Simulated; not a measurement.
Results of a calculation; reference values are marked as such.
Kinetic energies: the exact non-interacting value of the Kohn-Sham orbitals and orbital-free approximations, as 100 (|E| - |E exact|)/|E exact|, negative where the magnitude is too small. Species: Kr [Kr]; Og [Rn] 5f14 6d10 7s2 7p6; Ca2+ [Ar]; Pa12+ [Xe] 4f14 5d10 6s1. Level of theory: non-relativistic Kohn-Sham, exchange-only B88, spin-polarised, spherical densities, point nucleus (a radial shooting solver on a logarithmic mesh with Libxc functionals). Every spin shell is full or empty, so the densities are truly spherical. Functionals are evaluated on that one density, not self-consistently.

| functional | Kr | Og | Ca2+ | Pa12+ |
|---|---|---|---|---|
| exact (hartree) | 2752.10 | 46324.4 | 676.131 | 24973.1 |
| Thomas-Fermi | -5.87 | -4.08 | -6.94 | -4.41 |
| von Weizsacker | -53.66 | -68.95 | -43.28 | -66.03 |
| TF + vW | +40.46 | +26.98 | +49.78 | +29.55 |
| TF + vW/9 | -0.73 | -0.63 | -0.64 | -0.64 |
| TF + vW/5 | +3.39 | +2.13 | +4.41 | +2.38 |
| LC94 | +0.04 | +0.03 | +0.09 | +0.05 |
| APBEK | +0.11 | +0.04 | +0.21 | +0.07 |
| revAPBEK | +0.33 | +0.15 | +0.52 | +0.20 |
| Perdew 92 | -0.72 | -0.62 | -0.62 | -0.63 |
| Thakkar | -0.48 | -0.89 | -0.20 | -0.79 |
| Pearson | -1.06 | -0.74 | -1.40 | -0.78 |
| LKT | +21.77 | +13.75 | +27.99 | +15.22 |
| PG1 | +17.19 | +10.67 | +22.49 | +11.86 |
| DePristo-Kress | -0.08 | -0.22 | +0.03 | -0.18 |
| Ernzerhof | -0.39 | -0.46 | -0.10 | -0.44 |

Cost: 4 timed runs behind this took 0.14 to 0.39 s of wall time each, on one thread (processor not recorded).
